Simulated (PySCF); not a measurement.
C6H11F3Ge.
Cartesian coordinates in Å at the PBE0-D3(BJ)/def2-SVP level; atoms count from 1:
```xyz
21
C6H11F3Ge angstrom
F      2.616   -0.677   -1.248
C      1.880    0.360   -0.832
F      1.024    0.656   -1.824
F      2.706    1.407   -0.712
C      1.181    0.061    0.480
C      0.436   -1.283    0.453
C     -0.762   -1.407   -0.491
C     -1.952   -0.515   -0.132
Ge    -1.422    1.365    0.045
C      0.329    1.249    0.942
H      2.023   -0.053    1.186
H      0.103   -1.485    1.486
H      1.165   -2.071    0.210
H     -1.084   -2.463   -0.481
H     -0.441   -1.207   -1.525
H     -2.758   -0.619   -0.875
H     -2.378   -0.824    0.838
H     -1.339    2.079   -1.316
H     -2.404    2.140    0.949
H      0.112    1.119    2.014
H      0.892    2.190    0.851
```

Computed, not measured: PySCF 2.14.0, density-fitted response routines, TDDFT B3LYP/def2-SVPD, vertical, gas phase, core orbitals frozen in the response. The B3LYP/def2-SVPD calculation is non-relativistic and has no spin–orbit coupling, an omission that weighs most on germanium.

Transition dipole moments from the ground state, in atomic units and in the frame of the coordinates above (overall signs are arbitrary), for the states with f of 0.002 or more among the lowest 8:

```tsv
state	E (eV)	μx	μy	μz
S2	7.353	0.082	-0.286	0.085
S3	7.613	0.012	0.369	0.005
S4	7.626	0.258	-0.244	-0.075
S5	7.877	0.040	0.202	-0.001
S6	7.934	-0.052	0.082	0.035
S7	7.992	0.032	-0.232	-0.298
S8	8.016	0.644	0.113	0.101
```

Task: Work out the oscillator strengths.

Result: f = (2/3) ΔE |μ|² with ΔE in hartree (27.2114 eV).

```tsv
state	|μ|² (au)	|μ| (D)	f
S2	0.096	0.79	0.017
S3	0.136	0.94	0.025
S4	0.131	0.92	0.025
S5	0.042	0.52	0.008
S6	0.011	0.26	0.002
S7	0.144	0.96	0.028
S8	0.438	1.68	0.086
```

Task: Which bond between heavy atoms lies closest to the direction of the S8 transition dipole?

Result: Ge9–C10, at 22° from it; next C6–C7 at 30°.

Task: What angle do the transition dipoles of S2 and S4 make?

Result: |cos θ| = |μa·μb| / (|μa| |μb|) = 0.75, so θ ≈ 41° (taken between 0 and 90°, since the signs are arbitrary).

Task: How is the summed strength of these states shared among x, y and z?

Result: (2/3) Σ ΔE μα² gives 0.096 for x, 0.073 for y and 0.022 for z, 0.191 in all.

Task: What peak molar absorption coefficient would the strongest computed level give as a lone Gaussian band 0.5 eV wide at half height?

Result: ε(max) = 2.175×10⁸ f / FWHM, with the width in cm⁻¹. S8: 2.175×10⁸ × 0.0859 / 4033 ≈ 4600 L mol⁻¹ cm⁻¹.

The vertical ionisation energy (ΔSCF) is 9.70 eV, 1.68 eV above S8.

One conformer stands for the species.

Without π bonds the low states may be Rydberg-like; a valence basis with one diffuse set may place them up to an eV too high.

Time and hardware: the TDDFT B3LYP/def2-SVPD run behind this (21 atoms in its input) took 10 min (wall time) on one thread of Arm Neoverse V2, with a peak memory of 1.4 GiB. The host was shared, so the time is rough.
